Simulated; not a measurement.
Reactions of `NCN[SiH2]N`.

Computed with an electronic-structure code on PBE0-D4/def2-TZVP structures; ΔE is electronic, products minus reactants. CCSD(T)/CBS adds triple-zeta CCSD(T) − MP2 to the extrapolated MP2 energy (def2 sets, frozen cores). This one scheme is used for every species, atoms too. Functionals use def2-TZVPP. B3LYP here is the variant with VWN-RPA as its local correlation; programs differ in this. Open shells (•) are unrestricted, without spin–orbit coupling. Spin–orbit coupling would lower the free atoms: a little for C, Si. One conformer a species, not always the lowest. Close contacts that the SMILES don't draw, and that count in the energies: H···Al 1.86 Å in `N[SiH2]B[CH2][AlH2]`.

```json
{"reaction": "`NCN[SiH2]N` + H₂ → `CN[SiH2]N` + NH₃", "ωB97M-V (kJ/mol)": "-74", "MP2/CBS(def2) (kJ/mol)": "-75", "PBE0-D4 (kJ/mol)": "-74", "B3LYP-D4 (kJ/mol)": "-75"}
{"reaction": "`NCN[SiH2]N` → `NCN` + `N[SiH]`", "ωB97M-V (kJ/mol)": "212", "MP2/CBS(def2) (kJ/mol)": "238", "PBE0-D4 (kJ/mol)": "222", "B3LYP-D4 (kJ/mol)": "211"}
{"reaction": "`NCN[SiH2]N` → C• + 9 H• + 3 N• + Si•", "ωB97M-V (kJ/mol)": "4934", "MP2/CBS(def2) (kJ/mol)": "4949", "PBE0-D4 (kJ/mol)": "4895", "B3LYP-D4 (kJ/mol)": "4933"}
{"reaction": "`NCN[SiH2]N` + `B[CH2][AlH2]` → `N[SiH2]B[CH2][AlH2]` + `NCN`", "ωB97M-V (kJ/mol)": "51", "MP2/CBS(def2) (kJ/mol)": "59", "PBE0-D4 (kJ/mol)": "32", "B3LYP-D4 (kJ/mol)": "57"}
{"reaction": "`NCN[SiH2]N` + H₂O → `N[SiH2]NCO` + NH₃", "ωB97M-V (kJ/mol)": "-3", "MP2/CBS(def2) (kJ/mol)": "5", "PBE0-D4 (kJ/mol)": "-1", "B3LYP-D4 (kJ/mol)": "-3"}
```

**Question.** Give the CCSD(T)/CBS values in the same order. (Estimate.)

**Answer.** The calculation gave: -76, 219, 4910, 51, 1 kJ/mol.

Largest T1 diagnostic: 0.015, for `N[SiH]`.

Wall times of runs on species here (2 to 14 atoms): PBE0-D4/def2-TZVPP single point (10 runs), 0.05 to 4.6 s each; B97M-V/def2-TZVPP single point (7 runs), 0.15 to 7.5 s each; B3LYP-D4/def2-TZVPP single point (10 runs), 0.1 to 8 s each; PBE0-D4/def2-TZVP relaxation (10 runs), 0.15 to 60 s each; PBE0-D4/def2-TZVP vibrational analysis (7 runs), 0.15 to 99 s each; CCSD(T)/def2-TZVPP single point (10 runs), 0.1 s to 14 min each. They ran on 2 to 4 threads of various AMD EPYC and Arm Neoverse processors (where recorded). Some hosts were shared, and the program was a development build.
